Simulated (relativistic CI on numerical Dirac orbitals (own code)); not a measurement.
**Slater and spin-orbit integrals, Ts XC**

These numbers are calculated, not measured: Dirac-Coulomb-Breit CI, orbitals from a KLI potential per configuration, QED by a radiative potential, unscaled Slater integrals (own radial code, finite nucleus).

Slater integrals F^k, G^k are unscaled and averaged over j, outside the closed core [Ne] 3s2; ζ comes from projecting the Hamiltonian with its Breit term on Σ l·s of the shell.

- 3p6 3d9 4s: ζ(3d) = 1.8735e+06, G^2(3d,4s) = 138430 cm⁻¹; <r>(3d) = 0.09859, <r^2>(3d) = 0.0113, <r>(4s) = 0.1921, <r^2>(4s) = 0.04189 (bohr units).
- 3p6 3d9 4p: ζ(3d) = 1.8743e+06, F^2(3d,4p) = 371130, G^1(3d,4p) = 121570, G^3(3d,4p) = 123200, ζ(4p) = 6.9808e+06 cm⁻¹; <r>(3d) = 0.09858, <r^2>(3d) = 0.01129, <r>(4p) = 0.2074, <r^2>(4p) = 0.04937 (bohr units).
- 3p6 3d9 4d: ζ(3d) = 1.8741e+06, F^2(3d,4d) = 382630, F^4(3d,4d) = 198600, G^0(3d,4d) = 117780, G^2(3d,4d) = 153960, G^4(3d,4d) = 122770, ζ(4d) = 715330 cm⁻¹; <r>(3d) = 0.09858, <r^2>(3d) = 0.01129, <r>(4d) = 0.209, <r^2>(4d) = 0.05023 (bohr units).

Averages of the first 10 configurations, taken without configuration mixing, which lowers the lowest level and can move excited configurations by several eV; other configurations of the list can lie among them:

| Configuration | Parity | States | Average energy above the lowest level (eV) |
| --- | --- | --- | --- |
| 3p6 3d10 | even | 1 | 1.2 |
| 3p6 3d9 4s | even | 20 | 4425.9 |
| 3p6 3d9 4p | odd | 60 | 5504.2 |
| 3p6 3d9 4d | even | 100 | 6367.7 |
| 3p6 3d8 4s2 | even | 45 | 8908.9 |
| 3p5 3d10 4s | odd | 12 | 6691.6 |
| 3p6 3d9 4f | odd | 140 | 6791.8 |
| 3p6 3d8 4s 4p | odd | 540 | 9977.4 |
| 3p5 3d10 4p | even | 36 | 7770.5 |
| 3p6 3d8 4s 4d | even | 900 | 10847.3 |

Timing: the run behind this needed 1.4 s of wall time on one thread (processor not recorded).
